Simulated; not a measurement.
The numbers below are computed, except where a source is named.
All-electron atom: Lu in [Xe] 4f14 5d1 6s2. Code: a radial shooting solver on a logarithmic mesh with Libxc functionals. Model: scalar-relativistic Kohn-Sham, PBE, spin-polarised, spherical densities, finite nucleus; open shells are filled with parallel spins first (spin-orbit coupling, left out, can overturn this in heavy ions); Fermi nuclear charge, rms radius 5.37 fm.

Normalised radial functions P(r) = r R(r), r in bohr:

r,5p down,6s down,5d up
0.004135,0.0146,0.0402,0.0001
0.00574,0.0249,0.0460,0.0003
0.007905,0.0413,0.0490,0.0007
0.01089,0.0666,0.0464,0.0017
0.01499,0.1032,0.0348,0.0039
0.02081,0.1520,0.0106,0.0088
0.02866,0.2018,-0.0244,0.0187
0.03947,0.2305,-0.0607,0.0374
0.05436,0.1981,-0.0769,0.0682
0.07546,0.0613,-0.0456,0.1110
0.1039,-0.1557,0.0336,0.1476
0.1431,-0.3209,0.1052,0.1430
0.1971,-0.2296,0.0771,0.0578
0.2736,0.1635,-0.0671,-0.1026
0.3767,0.4818,-0.1609,-0.2262
0.5188,0.2921,-0.0451,-0.1856
0.7145,-0.3402,0.1846,0.0368
0.9918,-0.8869,0.2538,0.3295
1.366,-0.9347,0.0357,0.5361
1.881,-0.6094,-0.3123,0.5984
2.59,-0.2576,-0.5499,0.5409
3.596,-0.0653,-0.5577,0.4169
4.952,-0.0092,-0.3752,0.2667
6.819,-0.0006,-0.1666,0.1346
9.391,0.0000,-0.0451,0.0504
13.04,0.0000,-0.0061,0.0119
17.95,0.0000,-0.0004,0.0017

5p down: eigenvalue -31.424 eV, 3 radial nodes at r = 0.0832, 0.243, 0.609 bohr, <r> = 1.39 bohr, 90 % of the charge inside 2.05 bohr. 6s down: eigenvalue -4.399 eV, 5 radial nodes at r = 0.0231, 0.0920, 0.239, 0.553, 1.41 bohr, <r> = 3.68 bohr, 90 % of the charge inside 5.49 bohr. 5d up: eigenvalue -1.951 eV, 2 radial nodes at r = 0.224, 0.685 bohr, <r> = 2.89 bohr, 90 % of the charge inside 4.90 bohr.

Cost: the run behind this took 0.33 s on one thread (processor not recorded).
